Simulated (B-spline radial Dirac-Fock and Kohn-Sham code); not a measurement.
The computed values come from an atomic code on a B-spline grid: multi-electron Dirac-Fock with separately optimised hole states, Breit and Lamb-shift corrections added in first order. Free neutral atoms.

**Question.** Order these X-ray lines by photon energy, lowest first.
A. Fr Lγ3
B. Cf Lℓ
C. Pa Lβ7
D. Pd Kα2
E. Hg Lβ2
F. Pt Lη

**Answer.** F (9968.9 eV), E (11921.7 eV), B (13137.2 eV), C (16417.7 eV), A (17799.0 eV), D (21018.5 eV).

**Question.** Order these X-ray lines by photon energy, lowest first.
A. Rh Kβ1
B. Kr Kβ2'
C. Tc Kα2
D. Es Lℓ
E. Bk Lη
F. Am Lγ1

**Answer.** D (13394.2 eV), B (14313.1 eV), E (17816.7 eV), C (18249.0 eV), F (22062.4 eV), A (22720.3 eV).
